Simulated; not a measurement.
Species: Au3+. Configuration: [Xe] 4f14 5d(up 4.5, down 3.5) (fractional occupations, a model configuration). Method: scalar-relativistic Kohn-Sham, r2SCAN, spin-polarised, spherical densities, finite nucleus; meta-GGA in the generalised Kohn-Sham scheme; Fermi nuclear charge, rms radius 5.4371 fm; computed with a radial shooting solver on a logarithmic mesh with Libxc functionals.

Normalised radial functions P(r) = r R(r), r in bohr:

```
   r/bohr * 4f down, o 5p up, + 5d down (the largest magnitude, 1.46, reaches the edge; | marks zero, & curves that meet)
 0.001479                             &
 0.002261                             &
 0.003482                             &
 0.005321                             &o
  0.00813                             &o
  0.01242                             & o
  0.01898                             &   o
  0.02901                             *+   o
  0.04433                             * +  o
  0.06828                             |o* +
   0.1043                       o     |    *+
   0.1594                      o      |  +        *
   0.2436                         +   |    o                *
   0.3723                     +       |          o               *
   0.5688                        o    |+                    *
   0.8692        o                    |          *  +
    1.339              o              |  *             +
    2.046                         o   *         +
    3.126                             &  +
    4.777                             &
```

4f down: eigenvalue -118.63 eV, 0 radial nodes, <r> = 0.498 bohr, 90 % of the charge inside 0.799 bohr. 5p up: eigenvalue -97.794 eV, 3 radial nodes at r = 0.0727, 0.210, 0.515 bohr, <r> = 1.06 bohr, 90 % of the charge inside 1.54 bohr. 5d down: eigenvalue -40.363 eV, 2 radial nodes at r = 0.193, 0.559 bohr, <r> = 1.43 bohr, 90 % of the charge inside 2.16 bohr.

Run time: the calculation behind this needed 0.3 s of wall time on one thread (processor not recorded).
